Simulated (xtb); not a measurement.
Someone meant to run GFN2-xTB (xtb) on HCl$_{3}$OTi, charge +1, doublet, geometry from GFN2-xTB (such geometries of metal compounds can be far from the true shape) (the multiplicity is a formal guess), atoms displaced at random by about 0.06 Å a coordinate.

Input for xtb:
```
$ xtb mol.xyz --gfn 2 --chrg 1 --uhf 1 --opt --cycles 2 --json

# file mol.xyz
6

Ti    -0.38073744     0.09540119    -0.00042729
Cl     1.22731123     1.32597725    -0.61591868
Cl     0.39739670    -0.62766192     1.88603489
Cl    -0.21237356    -1.48534625    -1.27026239
O     -1.78656263     0.87680643     0.13968556
H     -2.82754646     1.35440173     0.16735577
```

The log (banner, timings and long lists left out):

```
     2  17 Cl       0.767     0.046    97.643    15.115
     3  17 Cl       0.766     0.040    97.843    15.131
     4  17 Cl       0.765     0.038    97.899    15.135
     5   8 O        1.535    -0.486    22.692     6.426
     6   1 H        0.813     0.395     0.493     1.102

 Mol. C6AA /au·bohr⁶  :       1965.450045
 Mol. C8AA /au·bohr⁸  :     100861.448724
 Mol. α(0) /au        :         77.763075

Wiberg/Mayer (AO) data.
largest (>0.10) Wiberg bond orders for each atom

 ---------------------------------------------------------------------------
     #   Z sym  total        # sym  WBO       # sym  WBO       # sym  WBO
 ---------------------------------------------------------------------------
     1  22 Ti   4.697 --     5 O    1.364     3 Cl   1.104     2 Cl   1.096
                             4 Cl   1.089
     2  17 Cl   1.416 --     1 Ti   1.096     4 Cl   0.138     3 Cl   0.135
     3  17 Cl   1.418 --     1 Ti   1.104     2 Cl   0.135     4 Cl   0.132
     4  17 Cl   1.406 --     1 Ti   1.089     2 Cl   0.138     3 Cl   0.132
     5   8 O    2.301 --     1 Ti   1.364     6 H    0.797
     6   1 H    0.844 --     5 O    0.797
 ---------------------------------------------------------------------------

Topologies differ in total number of bonds
Writing topology from bond orders to xtbtopo.mol

molecular dipole:
                 x           y           z       tot (Debye)
 q only:       -0.953       0.362       0.079
   full:       -1.096       0.387       0.082       2.961
molecular quadrupole (traceless):
                xx          xy          yy          xz          yz          zz
 q only:        3.934      -2.780      -1.352      -0.444       0.135      -2.583
  q+dip:        4.608      -3.360      -1.592      -0.494       0.245      -3.017
   full:        4.217      -2.951      -1.438      -0.453       0.184      -2.779

optimized geometry written to: xtbopt.xyz

           -------------------------------------------------
          | TOTAL ENERGY              -19.528199262446 Eh   |
          | GRADIENT NORM               0.081419287560 Eh/α |
          | HOMO-LUMO GAP               3.281873236578 eV   |
           -------------------------------------------------
```

Problem. What went wrong, and how is it mended?

Solution. --cycles 2 stops the optimiser early. The run doesn't converge: `*** FAILED TO CONVERGE GEOMETRY OPTIMIZATION IN 2 ITERATIONS ***`. Mend: leave the default.
```diff
-$ xtb mol.xyz --gfn 2 --chrg 1 --uhf 1 --opt --cycles 2 --json
+$ xtb mol.xyz --gfn 2 --chrg 1 --uhf 1 --opt --json
```
The mended run converges to -19.53124 Eh.
